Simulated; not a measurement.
Ideal-gas functions of `F[SiH]([AlH2])[AlH][Cl]` at 298.15 K and 1 bar, from a frequency run at PBE0-D4/def2-TZVP.

Molar mass 140.53 g/mol, point group C1 (symmetry number 1), electronic degeneracy 1, moments of inertia 188.745, 367.081, 520.71 u Å². Harmonic wavenumbers (cm⁻¹, unscaled): 40, 132, 162, 188, 193, 325, 356, 386, 396, 422, 434, 538, 606, 636, 736, 786, 865, 1904, 1921, 1935, 2165.

Use S(trans) = R[1.5 ln M + 2.5 ln T − 1.1517]; rotational temperatures θ = 24.2544 K / I; S(rot) = R[ln(√π/σ · √(T³/θAθBθC)) + 1.5]; for each mode x = 1.438777 ν̃/T, S = R[x/(eˣ − 1) − ln(1 − e⁻ˣ)] and H = RT x/(eˣ − 1); 1 cm⁻¹ = 0.0119627 kJ/mol; R = 8.31446 J/(mol·K).

Question: By hand: the entropy, in J/(mol·K).

Answer: Translation 170.5. Rotation: θ = 0.1285, 0.0661, 0.0466 K, giving 120.9. Vibration, mode by mode: 22.00, 12.20, 10.57, 9.40, 9.20, 5.38, 4.77, 4.25, 4.09, 3.70, 3.54, 2.38, 1.84, 1.64, 1.11, 0.92, 0.67, 0.01, 0.01, 0.01, 0.00, in all 97.7. Electronic 0.0. Sum 389.1 J/(mol·K).

Question: By hand: H − E and G − E in kJ/mol, counted from the electronic energy.

Answer: Zero-point energy ½ × 15126 × 0.0119627 = 90.5; thermal vibration 15.7; translation, rotation and pV give 4 RT = 9.9. H − E = 116.1 kJ/mol, and G − E = 116.1 − 298.15 × 389.1/1000 = 0.1 kJ/mol.

Vibration gives 25 % of the entropy, 34.2 J/(mol·K) of it from the modes under 150 cm⁻¹: soft modes count most, and the harmonic formula is weakest for them. The sum counts one conformer and one mirror image; others add a mixing term.

Wall times of runs on this molecule (9 atoms): PBE0-D4/def2-TZVP relaxation, 39 s; PBE0-D4/def2-TZVP vibrational analysis, 2.7 min. They ran on 4 threads of Arm Neoverse V2. The hosts were shared, so the times are rough. The program was a development build.
